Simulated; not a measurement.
Species: hydrogen fluoride with 4 H2O, sum formula H9O4F, net charge 0, singlet state. 
Coordinates optimised at B3LYP-D3(BJ)/def2-TZVP:
SMILES: F.O.O.O.O
```xyz
14

F      0.9727     1.3683    -1.4340
H     -0.0002     1.3593    -1.2700
O     -1.8006    -0.0199     1.3232
H     -1.1141    -0.7353     1.3400
H     -1.7328     0.4326     2.1693
O      2.0889    -0.8161    -0.3025
H      1.7377    -0.0358    -0.7789
H      2.9345    -0.5450     0.0671
O     -1.4388     1.2465    -0.9742
H     -1.6285     0.8231    -0.0925
H     -1.9799     2.0376    -1.0479
O      0.1688    -1.8392     1.3027
H     -0.0241    -2.7255     0.9824
H      0.9068    -1.4971     0.7425
```
Charge 0, spin multiplicity 1.

Basis-set convergence of Hartree-Fock and CCSD correlation energies (hartree) with the program. Valence correlation only, unless marked. Spin-orbit coupling is left out. No relativistic terms.

```
basis    functions       E(HF)  E(corr, CCSD)
-------  ---------  ----------  -------------
cc-pVDZ        115  -404.18557       -1.07116
cc-pVTZ        276  -404.33179       -1.36440
cc-pVQZ        545  -404.36715       -1.46232
```

Extrapolating the two largest sets (X = 3 and 4) as X^-3: E(corr) = (64·(-1.46232) - 27·(-1.36440))/37 = -1.5338 Eh, an estimate of the basis-set limit. The largest set recovers 95.3 % of it, the smallest 69.8 %.
